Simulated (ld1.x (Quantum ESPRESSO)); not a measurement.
PBE PAW dataset for K, scalar-relativistic all-electron reference.

potassium (K), PAW, made with ld1.x (Quantum ESPRESSO) 7.5 (PBE, scalar-relativistic). Core [Ar], reference 3d0 4s0.5 4p0 (charge +0.5). Waves: 4s (bound): rcut 3.70, rcutus 4.45 bohr; 4s channel at 4 Ry: rcut 3.70, rcutus 4.45 bohr; 4p (bound, empty): rcut 3.25, rcutus 4.30 bohr; 4p channel at 2.5 Ry: rcut 3.25, rcutus 4.30 bohr; 3d (bound, empty): rcut 3.75, rcutus 4.70 bohr; 3d channel at 1.75 Ry: rcut 3.75, rcutus 4.70 bohr. Local part: all-electron potential smoothed inside 4.15 bohr (lloc = -2). Core correction: Bessel-smoothed model core, default radius (core density twice the valence density). Augmentation charge: PSQ, inside the norm-conserving radii.

Question: Does the generator finish with these settings?

Answer: No. ld1.x (Quantum ESPRESSO) 7.5 stopped with "new_paw_hamiltonian: negative rho": the spherical valence density built from the smooth waves and the augmentation charge turned negative at some radius.

The run behind this lasted 0.12 s of wall time on one thread (processor not recorded).
